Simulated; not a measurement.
C$_{2}$H$_{6}$GaSb (`[CH3][Sb]1[CH2][GaH]1`). The species carries charge 0 and has multiplicity 1. Sb: def2 effective core potential.

Cartesian coordinates in Å:
```
C -0.067 -1.599 0.694
Sb 0.485 0.381 1.433
C 0.833 1.189 -0.643
Ga -1.068 1.441 -0.310
H 0.838 -2.205 0.650
H -0.513 -1.565 -0.302
H -0.775 -2.056 1.385
H 1.219 0.461 -1.353
H 1.462 2.077 -0.606
H -2.414 1.877 -0.947
```

**Question.** What are the harmonic wavenumbers in cm⁻¹ at PBE0-D4/def2-TZVP (finite differences of forces, unscaled)? (Best estimate.)

**Answer.** The calculation gave: 73, 115, 151, 229, 359, 384, 469, 503, 525, 618, 725, 777, 817, 834, 1228, 1349, 1447, 1457, 2000, 3057, 3103, 3147, 3164, 3188.

**Question.** Is this a minimum?

**Answer.** Yes, all 24 modes are real.

**Question.** Give the ideal-gas thermochemistry at 298.15 K and 1 bar (rigid rotor, harmonic oscillator; point group C1, symmetry number 1).

**Answer.** Zero-point energy 177.8 kJ/mol; H(298) − E = 199.6 kJ/mol; entropy 366.2 J/(mol·K), of which translation 176.2, rotation 117.5, vibration 72.5; G(298) − E = 90.4 kJ/mol. Modes under 100 cm⁻¹ are hindered rotations or soft bends, so the harmonic entropy is rough.

**Question.** Rotational constants (cm⁻¹)?

**Answer.** 0.1506, 0.04615, 0.04259.

Wall times of runs on this molecule (10 atoms): PBE0-D4/def2-TZVP relaxation, 64 s; PBE0-D4/def2-TZVP vibrational analysis, 2.9 min. They ran on 4 threads of Arm Neoverse V2. The hosts were shared, so the times are rough. The program was a development build.
